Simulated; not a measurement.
**Worked example: C2HBrF2 + C2BrF5 → C2HF3 + C2Br2F4**

Gas-phase species: C2HBrF2 `F/C=C(\F)Br`, singlet; C2BrF5 (bromopentafluoroethane) `FC(F)(F)C(F)(F)Br`, singlet; C2HF3 (trifluoroethylene) `FC=C(F)F`, singlet; C2Br2F4 (1,2-dibromotetrafluoroethane) `FC(F)(Br)C(F)(F)Br`, singlet. The partners trade Br for F; both sit on C, so the bond types are kept.

Shapes, held fixed at every level: PBE0-D4/def2-TZVP. Flexible molecules stand in one conformer, not always the lowest. Programs: an electronic-structure code. Electronic energies: no zero-point or thermal term.

At CCSD(T)/def2-TZVPP; 1 Eh = 2625.50 kJ/mol:

```
species   energy (Eh)
C2HBrF2  -2848.806064
 C2BrF5  -3147.482952
  C2HF3   -375.838148
C2Br2F4  -5620.433340
```

Work out ΔE of the reaction at this level.


1. Products less reactants: (-375.838148) + (-5620.433340) − [(-2848.806064) + (-3147.482952)] = 0.017528 Eh = +46.0 kJ/mol.

Other levels give +37.3 (PBE-D4/def2-TZVPP) to +56.0 kJ/mol (HF/def2-TZVPP). No measured value is set beside it here. Relativity is left out for Br. Outer-core shells of Br are correlated, in sets that cover them unevenly.

Time and hardware: 27 timed runs behind this (inputs of 6 to 8 atoms) took 1.2 s to 4.1 min of wall time each (median 7 s), on 2 threads of AMD EPYC 7R13 (where recorded), plus one NVIDIA H100 GPU for 9 of the runs. Some hosts and some GPUs were shared, and the program was a development build.
